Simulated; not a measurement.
Mn3+, 22 electrons, occupied as [Ar] 3d4. All-electron calculation, scalar-relativistic Kohn-Sham, r2SCAN, spin-unpolarised, spherical densities, finite nucleus; meta-GGA in the generalised Kohn-Sham scheme; Fermi nuclear charge, rms radius 3.7057 fm. Program: a radial shooting solver on a logarithmic mesh with Libxc functionals.

Unscreened Slater integrals over Kohn-Sham orbitals (eV).

F0(3d,3d): 24.037
F2(3d,3d): 11.287
F4(3d,3d): 7.0559
F0(3d,3p): 25.630
F2(3d,3p): 12.258
G1(3d,3p): 15.202
G3(3d,3p): 9.2505
F0(3d,3s): 26.220
G2(3d,3s): 11.606
F0(3d,2p): 33.243
F2(3d,2p): 6.2173
G1(3d,2p): 4.5208
G3(3d,2p): 2.5623
F0(3p,3p): 27.632
F2(3p,3p): 13.899
F0(3p,3s): 28.302
G1(3p,3s): 18.824
F0(3p,2p): 37.487
F2(3p,2p): 7.3818
G0(3p,2p): 2.8739
G2(3p,2p): 2.9992
F0(3s,3s): 29.035
F0(3s,2p): 38.585
G1(3s,2p): 3.1410
F0(2p,2p): 100.70
F2(2p,2p): 47.390

Derived for the open shells (J is the average intra-shell exchange parameter used in DFT+U). 3d: Racah B = F2/49 - 5 F4/441 = 0.1504 eV, C = 35 F4/441 = 0.5600 eV, C/B = 3.72, F4/F2 = 0.625, J = (F2 + F4)/14 = 1.310 eV.

The calculation behind this took 0.05 s (wall time) on one thread (processor not recorded).
